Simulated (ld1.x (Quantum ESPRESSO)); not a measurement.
Configuration tests for astatine (At) (TM semilocal)

At (Z = 85), norm-conserving Troullier–Martins (semilocal form), made with ld1.x (Quantum ESPRESSO) 7.5 (LDA (PZ), scalar-relativistic). Core [Xe] 4f14, reference 5d10 6s2 6p5. Waves: 6s (bound): rc 1.80 bohr; 6p (bound): rc 1.70 bohr; 5d (bound): rc 1.05 bohr. Local part: the d channel. Core correction: Bessel-smoothed model core inside 1.00 bohr.

Energies are relative to the spin-unpolarised reference configuration 5d10 6s2 6p5; without spin polarisation the order of configurations can differ from experiment. Spin-polarised rows fill each open shell by Hund’s rule, majority spin first.

(1) Give the all-electron excitation energy and the error of the potential for: 5d10 6s2 6p4; 5d10 6s2 6p3; 5d10 6s2 6p2; 5d10 6s1 6p6; 5d9 6s2 6p5; 5d10 6s1 6p5; 5d10 6s2 6p4.5; 5d10 6s2 6p5 (spin-polarised); 5d10 6s2 6p4 (spin-polarised).

Levels in the configuration 5d10 6s1 6p6:

| level | all-electron (eV) | pseudo (eV) |
| --- | --- | --- |
| 5d | -41.273 | -41.203 |
| 6s | -20.619 | -20.605 |
| 6p | -7.463 | -7.454 |

Results:

(1)

```csv
valence configuration,charge,ΔE all-electron (eV),error AE − PS (meV)
5d10 6s2 6p4,+1,10.692,-0.4
5d10 6s2 6p3,+2,29.654,+7.3
5d10 6s2 6p2,+3,57.609,+21
5d10 6s1 6p6,0,12.982,-0.2
5d9 6s2 6p5,+1,46.505,+36
5d10 6s1 6p5,+1,24.333,+11
5d10 6s2 6p4.5,+0.5,4.365,-1.0
5d10 6s2 6p5 (spin-polarised),0,-0.110,+0.4
5d10 6s2 6p4 (spin-polarised),+1,10.181,-0.5
```

Timing: the calculation behind this took 2.1 s (wall time) on one thread (processor not recorded).
